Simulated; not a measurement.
Results of a calculation; reference values are marked as such.
Hs, configuration [Rn] 5f14 6d6 7s1 7p1 (not the ground configuration). Code: a radial shooting solver on a logarithmic mesh with Libxc functionals. Model: non-relativistic Kohn-Sham, PBEsol, spin-unpolarised, spherical densities, point nucleus; relativity is left out, which matters for an element this heavy.

Radial electron density D(r) = 4 pi r^2 rho(r):

r (bohr),D(r) (e/bohr)
0.002439,40.35
0.003413,64.09
0.004738,93.05
0.006577,121.7
0.009203,139.5
0.01278,138.7
0.01788,132.4
0.02482,150.9
0.03473,194.2
0.04821,204.0
0.06692,182.5
0.09365,203.0
0.13,191.6
0.1819,151.2
0.2525,162.3
0.3534,86.60
0.4906,66.36
0.681,58.93
0.9529,26.48
1.323,15.32
1.851,6.954
2.57,2.395
3.596,0.9273
4.992,0.3657
6.929,0.09818
9.697,0.01377
13.46,0.0008366

D(r) has 5 maxima, at r = 0.0106, 0.0431, 0.106, 0.237, 0.558 bohr, and minima at 0.0175, 0.0691, 0.179, 0.439 bohr, inside which lie 1.87, 11.35, 31.58, 62.05 electrons.

Time and hardware: the calculation behind this took 0.21 s on one thread (processor not recorded).
